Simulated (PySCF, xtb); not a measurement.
In(H)2(OH)(MeCN) (C₂H₆InNO), SMILES CC#N.[OH][InH2] (of its parts, which are bonded in the computed structure), neutral, multiplicity 1.

Harmonic wavenumbers (cm⁻¹) from GFN2-xTB (xtb 6.7.1) at its own minimum, in rising order: 41, 49, 85, 129, 192, 212, 298, 372, 377, 385, 408, 465, 586, 634, 976, 992, 1007, 1348, 1391, 1391, 1627, 1671, 2375, 3000, 3018, 3020, 3668.

### Question
What does B3LYP-D3(BJ)/def2-SVP in PySCF give at its own minimum? (The exact figures need the calculation; the answer reports its results.)

### Answer
67, 98, 157, 173, 199, 288, 374, 386, 389, 391, 518, 565, 586, 789, 949, 1032, 1061, 1358, 1427, 1458, 1781, 1813, 2361, 2995, 3114, 3151, 3823. Paired by order, the mean absolute difference is 62 cm⁻¹ and the zero-point energies are 42.5 and 44.8 kcal/mol.
